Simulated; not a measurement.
The numbers below are computed, except where a source is named.
All-electron atom: Er III in [Xe] 4f12 (the NIST ground configuration).

Level of theory: Dirac Kohn-Sham, BLYP, spin-unpolarised, spherical densities, point nucleus; open shells are shared between the two j in proportion to 2j + 1 (a radial shooting solver on a logarithmic mesh with Libxc functionals).

Energy parts (eV):
| part | energy |
|---|---|
| total | -356466.76 |
| kinetic | 393549.24 |
| electron-nucleus | -881136.26 |
| Hartree | 138735.26 |
| exchange-correlation | -7614.99 |

Orbitals (lengths in bohr, moments of r in powers of bohr):
| orbital | occ. | eigenvalue (eV) | <r^4> | small-component weight |
|---|---|---|---|---|
| 1s1/2 | 2 | -57329.68 | 8.639e-07 | 6.48e-02 |
| 2s1/2 | 2 | -9637.449 | 0.0001337 | 1.45e-02 |
| 2p1/2 | 2 | -9179.885 | 0.00008185 | 1.45e-02 |
| 2p3/2 | 4 | -8262.624 | 0.0001117 | 1.33e-02 |
| 3s1/2 | 2 | -2170.016 | 0.005076 | 4.66e-03 |
| 3p1/2 | 2 | -1969.356 | 0.004556 | 4.60e-03 |
| 3p3/2 | 4 | -1776.720 | 0.005745 | 4.27e-03 |
| 3d3/2 | 4 | -1433.682 | 0.004039 | 4.15e-03 |
| 3d5/2 | 6 | -1391.580 | 0.004338 | 4.05e-03 |
| 4s1/2 | 2 | -439.2061 | 0.1240 | 1.50e-03 |
| 4p1/2 | 2 | -359.0595 | 0.1393 | 1.42e-03 |
| 4p3/2 | 4 | -315.6823 | 0.1764 | 1.29e-03 |
| 4d3/2 | 4 | -183.8466 | 0.2460 | 1.11e-03 |
| 4d5/2 | 6 | -175.9680 | 0.2658 | 1.07e-03 |
| 5s1/2 | 2 | -66.0845 | 4.694 | 3.02e-04 |
| 5p1/2 | 2 | -44.4705 | 8.152 | 2.35e-04 |
| 5p3/2 | 4 | -39.0687 | 11.05 | 2.03e-04 |
| 4f5/2 | 5.14286 | -17.9092 | 2.692 | 6.39e-04 |
| 4f7/2 | 6.85714 | -16.8230 | 3.107 | 6.22e-04 |
| 6s1/2 | 0 | -15.1596 | 216.8 | 4.64e-05 |
| 5d3/2 | 0 | -13.7646 | 88.78 | 7.56e-05 |
| 5d5/2 | 0 | -13.4234 | 97.17 | 7.16e-05 |
| 6p1/2 | 0 | -11.0466 | 444.1 | 3.46e-05 |
| 6p3/2 | 0 | -10.3783 | 547.0 | 3.23e-05 |

The highest occupied level is 4f7/2 at -16.823 eV. The density falls to 0.001 e/bohr^3 at r = 3.37 bohr. For comparison, the ionisation energy in NIST's Atomic Spectra Database is 22.70 eV (semi-empirical). In exact Kohn-Sham theory the highest level is minus the ionisation energy, but local and semilocal functionals leave it too shallow, through self-interaction and a potential that decays too fast; potentials with the right tail come closer.

Beside tabulated values, note that spin-unpolarised runs miss the spin-polarisation part of the exchange energy of open shells.

Cost: the run behind this took 0.18 s of wall time on one thread (processor not recorded).
